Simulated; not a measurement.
`O[SiH](O)N[SiH](Cl)Cl` + `CNC` → `CN(C)[SiH](O)O` + `N[SiH](Cl)Cl`  (ligand exchange at the Si–N bond)

Isolated molecules relaxed with PBE0-D4/def2-TZVP; ΔE leaves out vibrations. CCSD(T)/CBS adds triple-zeta CCSD(T) − MP2 to the extrapolated MP2 energy (def2 sets, frozen cores). Each species was taken in one conformer, which may not be the lowest.

| species | MP2/def2-QZVPP energy (Eh) |
| --- | --- |
| `O[SiH](O)N[SiH](Cl)Cl` | -1705.86280 |
| `CNC` | -134.91716 |
| `CN(C)[SiH](O)O` | -575.62431 |
| `N[SiH](Cl)Cl` | -1265.15272 |

Q: Work out ΔE.

A: ΔE = (-575.62431) + (-1265.15272) − (-1705.86280) − (-134.91716) = 0.00293 Eh = +1.8 kcal/mol. CCSD(T)/CBS gives +2.1 kcal/mol.

Largest T1 diagnostic among the species: 0.011.

In def2-TZVPP, CCSD(T) changes the Hartree–Fock value by −1.4 kcal/mol (the triples alone add −0.2 kcal/mol) and MP2 changes it by −1.7 kcal/mol.

Wall-clock times of runs on species here: PBE0-D4/def2-TZVP vibrational analysis (2 runs), 67 to 90 s each. They ran on 2 threads of AMD EPYC 7R13 (where recorded). Some shared hosts; development build.
